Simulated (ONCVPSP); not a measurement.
# Fr, ONCV: configuration errors across variants

| Property | Result |
| --- | --- |
| Element | Fr (Z = 87) |
| Generator | ONCVPSP 4.0.1 |
| Type | optimised norm-conserving Vanderbilt (ONCV) |
| Functional | PBEsol |
| Relativity | fully relativistic |
| Frozen core | [Xe] 4f14 5d10 |
| Valence charge | 9 |
| Reference configuration | 6s2 6p6 7s1 |
| Partial waves | 6s+7s: rc 2.55 bohr, ncon 4, nbas 7, qcut 4.2 1/bohr, 3 projectors, debl 2.3 Ha; 6p: rc 3.55 bohr, ncon 3, nbas 7, qcut 4.8 1/bohr, 2 projectors, debl 2 Ha; d scattering state at 0.15 Ha: rc 3.00 bohr, ncon 4, nbas 8, qcut 3.5 1/bohr, 2 projectors, debl 2.1 Ha |
| Local potential | polynomial inside 2.45 bohr (lpopt 5, dvloc0 0 Ha) |
| Core correction | Teter function, fcfact 4, rcfact 1.35 |

Open shells are filled in proportion to 2j + 1.

All-electron excitation energies from the reference (eV): (1) 6s2 6p6 7s0 3.971; (2) 6s2 6p6 7s0.5 1.522; (3) 6s2 6p6 7s0 7p1 1.576; (4) 6s1 6p6 7s1 33.189.

Errors AE − PS in meV (a dash: test not solved or not reliable):

```csv
change,(1),(2),(3),(4),bound ghosts,GHOST(+) flags above zero
base,-0.1,0.0,+1.3,-55,none,s
"core correction Teter function, fcfact 1.4, rcfact 1.35",+0.1,0.0,+1.4,-41,none,s
"core correction Teter function, fcfact 2.3, rcfact 1.35",0.0,0.0,+1.4,-47,none,s
"core correction Teter function, fcfact 3.3, rcfact 1.35",0.0,0.0,+1.3,-52,none,s
"core correction Teter function, fcfact 4.3, rcfact 1.35",-0.1,0.0,+1.3,-56,none,s
"core correction Teter function, fcfact 5.3, rcfact 1.35",-0.2,0.0,+1.2,-59,none,s
"core correction Teter function, fcfact 6.5, rcfact 1.35",-0.2,0.0,+1.2,-63,none,s
```

Problem. Give the same row for: core correction Teter function, fcfact 7.5, rcfact 1.35.

Solution. -0.3, -0.1, +1.1, -65; bound ghosts: none; GHOST(+) flags above zero: s.

Time and hardware: 8 timed runs behind this took 8.6 to 10 s of wall time each (median 9.5 s), on one thread (processor not recorded).
